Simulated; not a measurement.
Values are calculated unless marked as measured or tabulated.
Valence configurations of neutral rutherfordium (all share [Rn]). Level of theory: scalar-relativistic Kohn-Sham, PBE, spin-polarised, spherical densities, finite nucleus; open shells are filled with parallel spins first (spin-orbit coupling, left out, can overturn this in heavy ions); Fermi nuclear charge, rms radius 5.95 fm (estimated from 0.836 A^(1/3) + 0.57 fm) (a radial shooting solver on a logarithmic mesh with Libxc functionals). Energies are relative to 5f14 6d2 7s2; eigenvalues in eV for spin up.

| valence | E (eV) | moment (Bohr magnetons) | e(5f) | e(6d) | e(7p) | e(7s) |
|---|---|---|---|---|---|---|
| 5f14 6d2 7s2 | 0.000 | 2 | -17.443 | -2.505 | - | -6.192 |
| 5f14 6d2 7s1 7p1 | 3.624 | 4 | -19.082 | -4.029 | -2.274 | -7.598 |
| 5f13 6d3 7s1 7p1 | 20.229 | 6 | -24.432 | -5.161 | -2.328 | -8.135 |
| 5f13 6d3 7s2 | 16.590 | 4 | -22.777 | -3.580 | - | -6.711 |
| 5f14 6d2.5 7s1.5 | 1.253 | 3 | -16.970 | -2.454 | - | -6.239 |
| 5f14 7s2 7p2 | 4.051 | 2 | -23.422 | - | -3.203 | -9.034 |
| 5f12 6d2 7s2 7p2 | 45.577 | 6 | -34.924 | -9.125 | -3.435 | -10.414 |
| 5f12.5 6d2 7s2 7p1.5 | 31.541 | 5 | -30.393 | -7.373 | -2.933 | -9.376 |
| 5f14 6d3 7s1 | 2.286 | 4 | -16.488 | -2.375 | - | -6.245 |
| 5f14 6d1 7s2 7p1 | 1.574 | 2 | -20.355 | -4.329 | -2.311 | -7.659 |

NIST lists [Rn] 5f14 6d2 7s2 as the ground configuration; this level of theory agrees among the configurations tried. The energies are those of spherical high-spin densities, not of single terms.

Cost: 10 timed runs behind this needed 0.6 to 0.65 s of wall time each (median 0.62 s), on one thread (processor not recorded).
